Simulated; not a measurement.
`ClC[SiH2]B(Cl)Cl` + PH₃ → `P[SiH2]CCl` + `ClBCl`  (cleavage of the Si–B bond)

Program: an electronic-structure code. Geometries: PBE0-D4/def2-TZVP. ΔE: electronic, gas phase. CCSD(T)/CBS is the MP2 limit (def2-TZVPP, def2-QZVPP) plus CCSD(T) − MP2 in def2-TZVPP, frozen cores. This one scheme is used for every species. Functionals use def2-TZVPP. B3LYP here is the variant with VWN-RPA as its local correlation; programs differ in this. HSE06 is defined as in plane-wave codes. Each species was taken in one conformer, which may not be the lowest.

`ClC[SiH2]B(Cl)Cl`:

Cartesian coordinates in Å:
```
Cl -0.150 -2.156 -1.024
C -0.130 -1.368 0.581
Si 0.653 0.337 0.391
B -0.448 1.434 -0.898
Cl 0.285 2.620 -1.942
Cl -2.181 1.240 -0.936
H -1.162 -1.304 0.926
H 0.427 -2.014 1.258
H 0.650 1.025 1.716
H 2.055 0.186 -0.072
```

PH₃:

Cartesian coordinates in Å:
```
P 0.415 0.298 -0.276
H 0.182 -1.086 -0.490
H -0.964 0.622 -0.370
H 0.367 0.166 1.136
```

`P[SiH2]CCl`:

```xyz
10

P     1.893    0.789    0.741
Si   -0.128   -0.182    0.889
C    -0.984   -0.462   -0.771
Cl   -1.273    1.094   -1.597
H     1.448    1.749   -0.206
H     2.346   -0.120   -0.254
H    -1.006    0.668    1.733
H     0.041   -1.512    1.539
H    -0.382   -1.081   -1.437
H    -1.954   -0.944   -0.636
```

`ClBCl`:

Cartesian coordinates in Å:
```
Cl 0.925 -1.104 0.850
B 0.015 -0.002 -0.131
Cl -1.087 1.125 0.592
H 0.147 -0.019 -1.311
```

```tsv
level	ΔE (kcal/mol)	difference from CCSD(T)/CBS
LDA (SPW92)	-8.0	0.6
PBE-D4	-8.2	0.4
BLYP-D4	-7.5	1.1
r2SCAN-D4	-8.9	-0.3
B97M-V	-8.9	-0.3
PBE0-D4	-8.7	-0.1
B3LYP-D4	-8.0	0.6
r2SCANh-D4	-9.0	-0.4
r2SCAN0-D4	-9.3	-0.7
HSE06-D4	-8.8	-0.2
BHLYP-D4	-8.4	0.2
CAM-B3LYP-D4	-8.0	0.6
ωB97X-V	-8.3	0.3
ωB97M-V	-8.6	0.0
B2PLYP	-9.0	-0.4
PBE-QIDH	-9.5	-0.9
PBE	-8.8	-0.2
revPBE	-9.1	-0.5
BLYP	-8.7	-0.1
r2SCAN	-9.1	-0.5
PBE0	-9.4	-0.8
B3LYP	-9.0	-0.4
r2SCANh	-9.3	-0.7
r2SCAN0	-9.6	-1.0
HSE06	-9.4	-0.8
BHLYP	-9.4	-0.8
CAM-B3LYP	-8.7	-0.1
LC-ωPBE	-9.2	-0.6
RPA@PBE/def2-TZVPP	-7.2	1.4
HF/def2-SVP	-8.7	-0.1
MP2/def2-SVP	-7.7	0.9
CCSD/def2-SVP	-6.6	2.0
CCSD(T)/def2-SVP	-6.4	2.2
MP2/def2-TZVPP	-9.2	-0.6
SCS-MP2/def2-TZVPP	-8.8	-0.2
CCSD/def2-TZVPP	-8.4	0.2
HF/def2-QZVPP	-9.8	-1.2
SCS-MP2/def2-QZVPP	-9.1	-0.5
HF/CBS(def2)	-9.8	-1.2
CCSD/CBS(def2)	-8.8	-0.2
CCSD(T)/CBS	-8.6	0
```

Largest T1 diagnostic among the species: 0.013.

From BLYP to BHLYP (50 % exact exchange), in def2-TZVPP and without D4, ΔE moves by −0.7 kcal/mol. The D4 term adds +1.0 kcal/mol with B3LYP and +0.6 kcal/mol with PBE0; it sums over pairs of atoms, weighted by their polarisabilities, and B3LYP, whose exchange is more repulsive, gets the larger term. Leaving LDA and LC-ωPBE aside and taking each functional with its dispersion term where it has one, the values spread over 2.0 kcal/mol, from PBE-QIDH to BLYP-D4. LDA lies +0.8 kcal/mol from PBE without D4.

CCSD(T)/CBS has its own doubt, a few kJ/mol and more with outer-core shells, so smaller differences from it don't rank the levels.

Wall-clock times of runs on species here (4 to 10 atoms): BLYP-D4/def2-TZVPP single point (4 runs), 0.6 to 3.4 s each; BHLYP-D4/def2-TZVPP single point (4 runs), 0.65 to 5.5 s each; r2SCAN-D4/def2-TZVPP single point (4 runs), 1.6 to 8 s each; wB97X-V/def2-TZVPP single point (4 runs), 2 to 14 s each; wB97M-V/def2-TZVPP single point (4 runs), 2.8 to 20 s each; CCSD(T)/def2-TZVPP single point (4 runs), 1 s to 7 min each. They ran on 2 to 4 threads of various AMD EPYC and Arm Neoverse processors (where recorded). Some hosts were shared, and the program was a development build.
